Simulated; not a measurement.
Species: Bh7+. Configuration: [Rn] 5f14.

Method: Dirac Kohn-Sham, PBEsol, spin-unpolarised, spherical densities, finite nucleus; Fermi nuclear charge, rms radius 5.97 fm (estimated from 0.836 A^(1/3) + 0.57 fm); computed with a radial shooting solver on a logarithmic mesh with Libxc functionals.

Energy parts (hartree):
| part | energy |
|---|---|
| total | -41773.1093 |
| kinetic | 56829.5237 |
| electron-nucleus | -112788.9428 |
| Hartree | 14814.5730 |
| exchange-correlation | -628.2632 |

Orbitals (lengths in bohr, moments of r in powers of bohr; <r^-3> diverges for s and p1/2):
orbital  occ.  eigenvalue (hartree)      <r^2>  <r^-3>       <r^4>
1s1/2       2             -6221.046  0.0001653       -   8.345e-08
2s1/2       2             -1238.864   0.002368       -  0.00001034
2p1/2       2             -1204.423   0.001555       -   5.531e-06
2p3/2       4             -896.2393   0.002705   62070  0.00001446
3s1/2       2             -329.6905    0.01552       -   0.0003696
3p1/2       2             -313.1116    0.01364       -   0.0003016
3p3/2       4             -239.3890    0.01962   16490   0.0006035
3d3/2       4             -213.3495    0.01443    2980   0.0003669
3d5/2       6             -200.0364    0.01597    2063   0.0004402
4s1/2       2             -93.73846    0.07009       -    0.007028
4p1/2       2             -85.76984    0.06838       -    0.006846
4p3/2       4             -65.15832    0.09299    4723     0.01251
4d3/2       4             -52.67917    0.08908   827.3     0.01208
4d5/2       6             -49.19314    0.09626   553.4     0.01404
4f5/2       6             -32.76346    0.08407   148.0     0.01203
4f7/2       8             -31.75840    0.08727   135.3     0.01291
5s1/2       2             -25.37248     0.2767       -      0.1066
5p1/2       2             -21.91438     0.2899       -      0.1188
5p3/2       4             -16.23477     0.3934    1292      0.2189
5d3/2       4             -11.18590     0.4562   200.1      0.3076
5d5/2       6             -10.36282     0.4953   130.9      0.3631
6s1/2       2              -6.70435      1.209       -       2.041
6p1/2       2              -5.53720      1.399       -       2.775
5f5/2       6              -4.56511     0.7662   23.50       1.007
6p3/2       4              -4.43076      1.949   243.9       5.348
5f7/2       8              -4.41183     0.8036   21.01       1.110

The highest occupied level is 5f7/2 at -120.05 eV. The density falls to 0.001 e/bohr^3 at r = 2.69 bohr. Summed over all electrons, <r^2> = 34.64 bohr^2, which gives a Langevin (diamagnetic) susceptibility term of -27.4 x 10^-6 cm^3/mol. For comparison, the ionisation energy in NIST's Atomic Spectra Database is 134 eV (theoretical). In exact Kohn-Sham theory the highest level is minus the ionisation energy, but local and semilocal functionals leave it too shallow, through self-interaction and a potential that decays too fast; potentials with the right tail come closer. The electron density at the nucleus is 2.241e+07 e/bohr^3.

The run behind this needed 0.25 s on one thread (processor not recorded).
